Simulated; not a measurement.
Reactions of CH8O2Si2, SMILES `C[SiH2]O[SiH2]O`.

Gas-phase electronic energies from the program, PBE0-D4/def2-TZVP geometries. CCSD(T)/CBS is the MP2 limit (def2-TZVPP, def2-QZVPP) plus CCSD(T) − MP2 in def2-TZVPP, frozen cores. This one scheme is used for every species. Functionals use def2-TZVPP. B3LYP here is the variant with VWN-RPA as its local correlation; programs differ in this. Open shells (•) are unrestricted, without spin–orbit coupling. One conformer a species, not always the lowest.

```csv
reaction,B3LYP-D4 (eV),PBE-D4 (eV),CCSD(T)/CBS(def2) (eV)
`C[SiH2]O[SiH2]O` + `CO[SiH](O)O` → `CO[SiH](O)O[SiH2]O` + `C[SiH2]O`,-0.01,-0.01,-0.02
`C[SiH2]O[SiH2]O` + SiH₄ → `O[SiH2]O[SiH2][SiH3]` + CH₄,0.03,-0.07,0.07
`C[SiH2]O[SiH2]O` + H₂S → `O[SiH2]O[SiH2]S` + CH₄,-0.76,-0.78,-0.74
`C[SiH2]O[SiH2]O` + H₂ → `C[SiH2]O[SiH3]` + H₂O,0.96,0.91,0.94
`C[SiH2]O[SiH2]O` + `OCF` → `C[SiH2]OCF` + `O[SiH2]O`,0.22,0.18,0.21
`C[SiH2]O[SiH2]O` → `[O][SiH2]O`• + `C[SiH2]`•,5.60,5.43,5.98
`C[SiH2]O[SiH2]O` + `BCS` → `BCS[SiH2]C` + `O[SiH2]O`,0.54,0.35,0.50
`C[SiH2]O[SiH2]O` → `CO[SiH2]O[SiH3]`,1.01,1.07,1.09
`C[SiH2]O[SiH2]O` + `BNC` → `BN(C)[SiH2]C` + `O[SiH2]O`,0.78,0.68,0.72
`C[SiH2]O[SiH2]O` + HCl → `O[SiH2]O[SiH2]Cl` + CH₄,-1.17,-1.12,-1.15
```

Largest T1 diagnostic: 0.019, for `[O][SiH2]O`•.

Wall times of runs on species here: PBE0-D4/def2-TZVP vibrational analysis (21 runs), 0.15 s to 6.1 min each. They ran on 2 to 4 threads of various Arm Neoverse and Intel Xeon processors (where recorded). Some shared hosts; development build.
